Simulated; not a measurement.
Problem. Isoelectronic series with 60 electrons, all held in the configuration [Kr] 4d10 4f12 5s2, which need not be the ground one along the series. Calculated with a radial shooting solver on a logarithmic mesh with Libxc functionals: Dirac Kohn-Sham, LDA (Slater exchange, Perdew-Wang correlation), spin-unpolarised, spherical densities, finite nucleus; open shells fill j = l - 1/2 first; Fermi nuclear charge, rms radius of each element as measured or else 0.836 A^(1/3) + 0.57 fm. Total energies (hartree) and orbital eigenvalues (hartree) (* marks an orbital that is empty in some or all of the ions):

ion    E (hartree)     6s1/2*     5p3/2*     5p1/2*      4f7/2      4f5/2      5s1/2      4d5/2
Ta13+  -15558.7709   -5.75902   -9.19008   -9.71685  -10.02861  -10.11403  -10.91500  -17.26706
Os16+  -17178.0115   -7.95074  -12.39783  -13.13130  -14.35902  -14.47831  -14.51918  -22.40598
Au19+  -18895.4479  -10.45182  -16.01017  -17.00113  -19.31222  -19.47323  -18.58395  -28.16966
Pb22+  -20714.2527  -13.26188  -20.02082  -21.32827  -24.86777  -25.07943  -23.11105  -34.53935
At25+  -22638.2421  -16.38342  -24.42663  -26.11914  -31.01237  -31.28477  -28.10721  -41.50388
Ra28+  -24671.1965  -19.82071  -29.22630  -31.38353  -37.73690  -38.08130  -33.58192  -49.05632
Pa31+  -26818.9375  -23.58045  -34.41957  -37.13424  -45.03448  -45.46342  -39.54936  -57.19192
Pu34+  -29085.4301  -27.66949  -40.00727  -43.38687  -52.90022  -53.42756  -46.02318  -65.90792
Bk37+  -31479.4904  -32.09881  -45.99041  -50.16045  -61.32964  -61.97062  -53.02561  -75.20178
Fm40+  -34006.1099  -36.87790  -52.37096  -57.47713  -70.31975  -71.09104  -60.57501  -85.07257
Lr43+  -36674.6752  -42.02026  -59.15094  -65.36351  -79.86751  -80.78731  -68.69804  -95.51915
Mt49+  -42479.8934  -53.45795  -73.91903  -82.97770  -100.6259  -101.9035  -86.78889  -118.1371
Cn52+  -45641.3942  -59.79018  -81.91274  -92.78811  -111.8320  -113.3222  -96.82914  -130.3078
Mc55+  -48997.4156  -66.56210  -90.31681  -103.3374  -123.5865  -125.3140  -107.5933  -143.0523
Og58+  -52567.3247  -73.80008  -99.13448  -114.6924  -135.8874  -137.8786  -119.1336  -156.3703

Estimate the row of Sg46+.

Solution. E (hartree) -39495.7260; 6s1/2* -47.54145; 5p3/2* -66.33271; 5p1/2* -73.85125; 4f7/2 -89.97026; 4f5/2 -91.05830; 5s1/2 -77.42526; 4d5/2 -106.5408.

Run times: 16 timed runs behind this took 0.13 to 0.15 s of wall time each (median 0.13 s), on one thread (processor not recorded).
